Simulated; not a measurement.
An input meant for C2H8InN⁺, that is InH2(NMe2) with one electron fewer (charge 1, doublet).

```yaml
crystal:
  periodic: [false, false, false]
  atoms:
    - {symbol: In, position_ang: [2.107287, 4.026142, -0.236477]}
    - {symbol: H, position_ang: [4.737992, 4.217246, -2.962532]}
    - {symbol: H, position_ang: [0.897976, 6.539728, 2.334240]}
    - {symbol: N, position_ang: [0.006324, 0.039198, -0.012820]}
    - {symbol: C, position_ang: [-2.260786, -0.629835, 2.112724]}
    - {symbol: C, position_ang: [0.671297, -2.403094, -1.935977]}
    - {symbol: H, position_ang: [-4.357858, -1.282635, 1.039311]}
    - {symbol: H, position_ang: [-2.732830, 1.283083, 3.523762]}
    - {symbol: H, position_ang: [-1.631382, -2.482979, 3.578053]}
    - {symbol: H, position_ang: [2.386364, -1.812723, -3.543172]}
    - {symbol: H, position_ang: [1.466624, -4.357610, -0.701161]}
    - {symbol: H, position_ang: [-1.291006, -3.136521, -3.195951]}
basis:
  gaussian: {orbitals: def2-SVP}
total_charge: 1
magnetization: {spin_polarized: true, initial_magnetization: 1}
hamiltonian: {xc: {name: B97M-V}}
output: {forces: true}
```

```sh
$ dft run in.yaml --threads 4 --pin off --events-out ev --progress --plain --max-ram 3916MiB
```

Shortened log:

```
Functional definition: B97M-V
  name "B97M-V"
  cite "Mardirossian & Head-Gordon, J. Chem. Phys. 142, 074111 (2015) doi:10.1063/1.4907719"
  cite "Becke, J. Chem. Phys. 107, 8554 (1997) doi:10.1063/1.475007"
  cite "Vydrov & Van Voorhis, J. Chem. Phys. 133, 244103 (2010) doi:10.1063/1.3521275"
  # Of w^i u^j: cxij and so on, Table III.
  parameter cx00 = 1.000
  parameter cx01 = 1.308
  parameter cx02 = 1.901
  parameter cx10 = 0.416
  parameter cx11 = 3.070
  parameter css00 = 1.000
  parameter css02 = -1.855
  parameter css10 = -5.668
  parameter css32 = -20.497
  parameter css42 = -20.364
  parameter cos00 = 1.000
  parameter cos01 = 1.573
  parameter cos03 = -6.298
  parameter cos10 = 2.535
  parameter cos32 = -6.427
  parameter b = 6.0
  parameter c = 0.01
  gx(w, u) = cx00 + cx01*u + cx02*u^2 + (cx10 + cx11*u)*w
  gss(w, u) = css00 + css02*u^2 + css10*w + (css32*w^3 + css42*w^4)*u^2
  gos(w, u) = cos00 + cos01*u + cos03*u^3 + cos10*w + cos32*w^3*u^2
  exchange = spin_sum(e_x_unif_s*gx(b97_w, b97_u_x))
  correlation = spin_sum(e_c_pw_mod_same_spin*gss(b97_w, b97_u_same))
      + integral(e_c_pw_mod_opposite_spin*gos(b97_w_opposite, b97_u_opposite)) + vv10(b, c)
1268 factors; their error is unknown
[...]
mean field evaluation 8: about -8809.1018 eV, gradient 1.7e1 eV
mean field evaluation 16: about -8819.3592 eV, gradient 1.0e0 eV
mean field evaluation 32: about -8819.3567 eV, gradient 2.1e-5 eV
mean field evaluation 64: about -8819.4577 eV, gradient 8.7e-1 eV
mean field evaluation 96: about -8817.1019 eV, gradient 6.7e0 eV
mean field evaluation 128: about -8812.8303 eV, gradient 7.9e0 eV
mean field evaluation 160: about -8818.3112 eV, gradient 2.4e0 eV
mean field evaluation 192: about -8819.1187 eV, gradient 2.7e-2 eV
mean field evaluation 224: about -8819.1296 eV, gradient 7.4e-3 eV
mean field -8819.44682330 eV, -324.1086927206 hartree, gradient 1.2e-5 eV, S^2 6.570111; 12 other end points of the search recorded, 0 dependent functions left out
the calculation of the forces begins
reference -8819.44695908 eV, -324.1086977102 hartree; 24, 23 occupied and 84, 85 virtual orbitals, 1268 factors
Total energy: -8819.44695908 eV, -324.1086977102 hartree
Atom 0 at     2.107287     4.026142    -0.236477 Å, force    -0.033355    -0.038864     0.014401 eV/Å
Atom 1 at     4.737992     4.217246    -2.962532 Å, force    -0.033039    -0.002604     0.034111 eV/Å
Atom 2 at     0.897976     6.539728     2.334240 Å, force     0.015172    -0.032972    -0.033040 eV/Å
Atom 3 at     0.006324     0.039198    -0.012820 Å, force    -0.036593    -0.088565     0.006866 eV/Å
Atom 4 at    -2.260786    -0.629835     2.112724 Å, force    -0.562508     0.167470     0.271266 eV/Å
Atom 5 at     0.671297    -2.403094    -1.935977 Å, force    -0.109990    -0.593924    -0.167554 eV/Å
Atom 6 at    -4.357858    -1.282635     1.039311 Å, force     0.655543     0.201896     0.355352 eV/Å
Atom 7 at    -2.732830     1.283083     3.523762 Å, force     0.165994    -0.682948    -0.488201 eV/Å
Atom 8 at    -1.631382    -2.482979     3.578053 Å, force    -0.131267     0.351759    -0.265038 eV/Å
Atom 9 at     2.386364    -1.812723    -3.543172 Å, force    -0.320053    -0.138624     0.286882 eV/Å
Atom 10 at     1.466624    -4.357610    -0.701161 Å, force    -0.252043     0.628058    -0.412454 eV/Å
Atom 11 at    -1.291006    -3.136521    -3.195951 Å, force     0.642140     0.229319     0.397408 eV/Å
Dipole moment:     1.042699     1.419923    -0.117972 e Å
```

(1) Something in this input is off. What?

## Answers

(1) The geometry is stretched to more than twice its size. The calculation finished and met its thresholds. The result belongs to that input, not to the species as meant. The charge 1 doublet is spin-contaminated (final ⟨S²⟩ up to 6.57, 0.75 for a pure state).

Timing: the run behind this (12 atoms in its input) took 72 s (wall time) on 4 threads of Arm Neoverse V2. The host was shared with other jobs. The program was a development build.
